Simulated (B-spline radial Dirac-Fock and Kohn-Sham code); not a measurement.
## Md⁺: scattering cross sections and density moments

System: mendelevium as Md⁺, [Rn] 5f13 6d1 (an excited configuration).

These are calculated numbers from an atomic code on a B-spline grid; the model is Dirac-Fock orbitals of the configuration average with a finite nucleus.

```
Sum of ⟨r⟩                          : 53.70 bohr
Sum of ⟨r²⟩                         : 65.03 bohr²
Sum of ⟨1/r⟩                        : 938.61 per bohr
Langevin diamagnetic susceptibility : -51.5 × 10⁻⁶ cm³/mol
Lamb shielding (α²/3)Σ⟨1/r⟩         : 16660 ppm
```

Coherent scattering is the Thomson cross section weighted by f₀², without anomalous dispersion; incoherent scattering is Klein-Nishina weighted by S. The Lamb formula is the non-relativistic shielding expression. Electron correlation is left out.

```
hν (keV)  coherent (b)  incoherent (b)  incoherent per electron (b)
       1          6460           1.117                       0.0112
  8.0478          3194           14.56                        0.146
      10          2680           17.29                        0.173
      30         794.9           32.51                        0.325
      50         386.7           37.83                        0.378
     100         128.3           40.25                        0.402
     200         39.09           36.93                        0.369
    1000         1.978           20.83                        0.208
```

Incoherent scattering overtakes coherent scattering between 200 and 1000 keV.
